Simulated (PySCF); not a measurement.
The PySCF input for the radical [CH2]COC, with the C1–H5 bond stretched to 1.6 times its relaxed length:
```python
from pyscf import gto, scf, dft

mol = gto.Mole()
mol.atom = '''
    C     1.420455   -0.077975    0.800823
    C     0.622539   -0.576727   -0.332575
    O    -0.404656    0.293611   -0.752418
    C    -1.462102    0.392060    0.168175
    H     2.503246   -1.132952    1.608685
    H     1.437752    0.970007    1.023880
    H     1.254610   -0.703777   -1.229873
    H     0.205947   -1.575344   -0.099359
    H    -1.117641    0.759922    1.141038
    H    -2.176905    1.094733   -0.255030
    H    -1.949064   -0.581236    0.314408
'''
mol.basis = 'sto-3g'
mol.charge = 0
mol.spin = 1
mol.verbose = 4
mol.build()

mf = dft.UKS(mol)
mf.xc = 'b3lyp'
mf.kernel()
```

Task: Estimate the Mulliken (on the basis functions themselves) charges in atom order that B3LYP/STO-3G (PySCF) returns for this input.

Result: C1 -0.09, C2 -0.05, O3 -0.21, C4 -0.12, H5 0.00, H6 0.08, H7 0.09, H8 0.07, H9 0.07, H10 0.09, H11 0.07

Task: What is the computed number of basis functions (B3LYP/STO-3G)?

Result: 27

Task: What is the computed <S^2> (B3LYP/STO-3G)?

Result: 0.786

These values belong to the state on which the SCF converged, which isn't shown to be the lowest.
